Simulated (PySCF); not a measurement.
## A survey of 15N NMR shifts

- geometry: GFN2-xTB
- shieldings: GIAO PBE0/pcSseg-1
- run in PySCF 2.14.0 with density-fitted response routines
- in vacuum, rapidly exchanging positions averaged, one computed conformer, no relativistic terms

Shieldings were converted by a linear fit to measured shifts: 15N (scatter 6.3 ppm rms vs CH3NO2, solution or neat liquid). Occasional misses reach two or three times the rms, and more in compound classes unlike the fitted ones.

Question: Give the 15N shifts of `C#Cc1cnncc1F`, `C#Cc1cc(F)nn1CC`, `C/C(=C/C#N)CF`, `C=Cc1cnnc(C)c1F`, `CO[Si@@H]1C[C@@H](C#N)[SiH2]N1`, `C=C(C)[C@@H](/C=N/C)NC=O`, `CCC(=O)N(C)CCC#N`.

Answer: 
| compound | environment | δ (ppm) |
| --- | --- | --- |
| [CH:1]#[C:2][c:3]1[cH:4][n:5][n:6][cH:7][c:8]1[F:9] | N6: pyridine-type ring nitrogen | 46.3 |
| [CH:1]#[C:2][c:3]1[cH:4][n:5][n:6][cH:7][c:8]1[F:9] | N5: pyridine-type ring nitrogen | 22.1 |
| [CH:1]#[C:2][c:3]1[cH:4][c:5]([F:6])[n:7][n:8]1[CH2:9][CH3:10] | N7: pyridine-type nitrogen of an azole | -99.4 |
| [CH:1]#[C:2][c:3]1[cH:4][c:5]([F:6])[n:7][n:8]1[CH2:9][CH3:10] | N8: pyrrole-type ring nitrogen | -183.9 |
| C/C(=C/C#N)CF | nitrile nitrogen | -92.4 |
| [CH2:1]=[CH:2][c:3]1[cH:4][n:5][n:6][c:7]([CH3:8])[c:9]1[F:10] | N6: pyridine-type ring nitrogen | 32.8 |
| [CH2:1]=[CH:2][c:3]1[cH:4][n:5][n:6][c:7]([CH3:8])[c:9]1[F:10] | N5: pyridine-type ring nitrogen | 20.3 |
| [CH3:1][O:2][Si@@H:3]1[CH2:4][C@@H:5]([C:6]#[N:7])[SiH2:8][NH:9]1 | N7: nitrile nitrogen | -124.5 |
| [CH3:1][O:2][Si@@H:3]1[CH2:4][C@@H:5]([C:6]#[N:7])[SiH2:8][NH:9]1 | N9: nitrogen bonded to 2 Si, H, in a 5-membered ring | -359.4 |
| [CH2:1]=[C:2]([CH3:3])[C@@H:4](/[CH:5]=[N:6]/[CH3:7])[NH:8][CH:9]=[O:10] | N6: imine nitrogen | -77.0 |
| [CH2:1]=[C:2]([CH3:3])[C@@H:4](/[CH:5]=[N:6]/[CH3:7])[NH:8][CH:9]=[O:10] | N8: amide-type nitrogen | -255.6 |
| [CH3:1][CH2:2][C:3](=[O:4])[N:5]([CH3:6])[CH2:7][CH2:8][C:9]#[N:10] | N10: nitrile nitrogen | -119.0 |
| [CH3:1][CH2:2][C:3](=[O:4])[N:5]([CH3:6])[CH2:7][CH2:8][C:9]#[N:10] | N5: amide-type nitrogen | -274.9 |

Cost: 7 timed runs behind this (PBE0/pcSseg-1 NMR shielding; inputs of 12 to 22 atoms) needed 22 s to 2.2 min of wall time each (median 52 s), on one thread of Arm Neoverse N1 or Arm Neoverse V1 (where recorded). Some hosts were shared, so the times are rough.
